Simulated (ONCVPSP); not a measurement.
Transferability test, ONCV potential for fermium

ONCVPSP 4.0.1 input, shortened (lines: element, Z, core and valence counts, functional; n l f; lmax; l rc ep ncon nbas qcut; lloc lpopt rc5 dvloc0; l nproj debl; icmod fcfact rcfact), PBE, scalar-relativistic:

```
  Fm 100.00   13    4        4      upf
    1    0    2.00
    2    0    2.00
    2    1    6.00
    3    0    2.00
    3    1    6.00
    3    2   10.00
    4    0    2.00
    4    1    6.00
    4    2   10.00
    4    3   14.00
    5    0    2.00
    5    1    6.00
    5    2   10.00
    5    3   12.00
    6    0    2.00
    6    1    6.00
    7    0    1.75
    3
    0    2.05    0.00    3    7    4.50
    1    1.65    0.00    3    6    5.90
    2    1.80    0.06    4    8    6.40
    3    1.35    0.00    4    9   14.80
    4    1    1.20    0.00
    0    2    2.80
    1    2    0.70
    2    2    2.20
    3    2    2.90
    3    4.75    1.65
```

In the p channel the program set the typed energies aside and used -0.974, 0.250 Ha. In the d channel the program set the typed energies aside and used 0.050, 2.250 Ha.

Energies are relative to the spin-unpolarised reference configuration 5f12 6s2 6p6 7s1.75; without spin polarisation the order of configurations can differ from experiment.

| valence configuration | charge | ΔE all-electron (eV) | error AE − PS (meV) |
| --- | --- | --- | --- |
| 5f12 6s2 6p6 7s2 | 0 | -1.173 | +0.8 |
| 5f12 6s2 6p6 7s1 | +1 | 5.563 | -4.4 |
| 5f12 6s2 6p6 7s0 | +2 | 18.194 | -17 |
| 5f11 6s2 6p6 7s2 | +1 | 10.017 | +73 |

Note: no bound ghost flagged; GHOST(+) flagged for s at 6.5 eV, d at 177.1 eV.

The ONCVPSP run behind this needed 5.2 s (wall time) on one thread (processor not recorded).
